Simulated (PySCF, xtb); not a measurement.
In(F)2(Cl)(SH2) (ClF2H2InS), SMILES S.[F][In]([F])[Cl] (of its parts, which are bonded in the computed structure), neutral, multiplicity 1.

Harmonic wavenumbers (cm⁻¹) from GFN2-xTB in xtb 6.7.1 at its own minimum, in rising order: 42, 65, 82, 93, 122, 139, 185, 284, 330, 333, 468, 506, 1095, 2374, 2386.

What does PySCF with PBE0-D3(BJ)/def2-SVP give at its own minimum? (An estimate is asked for; the answer gives what the named calculation found.)

24, 57, 100, 125, 147, 198, 223, 379, 458, 486, 597, 614, 1192, 2668, 2690. Paired by order, the mean absolute difference is 100 cm⁻¹ and the zero-point energies are 12.2 and 14.2 kcal/mol.
